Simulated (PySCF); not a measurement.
# Finite-field polarisability of Ge²⁺ (germanium, charge +2)

[Ar] 3d10 4s2, closed-shell 1S. All numbers are calculated (PySCF 2.14, scalar relativity by spin-free X2C-1e, in dyall-av3z). Frozen: [Ar] 3d10. Energy changes in a uniform field (μhartree):

| axis | F (au) | HF | MP2 | CCSD | CCSD(T) |
| --- | --- | --- | --- | --- | --- |
| x | 0.0041 | -100.621 | -97.837 | -96.085 | -96.085 |
| x | 0.0082 | -402.509 | -391.375 | -384.370 | -384.370 |

(1) Derive α along x at CCSD(T) from the two fields.

(2) And the mean polarisability at each level?

## Answers

(1) With ΔE = −αF²/2 − γF⁴/24, α = −(16 ΔE(F) − ΔE(2F))/(6F²) = 11.43 bohr³.

(2) HF 11.97, MP2 11.64, CCSD 11.43, CCSD(T) 11.43 bohr³.
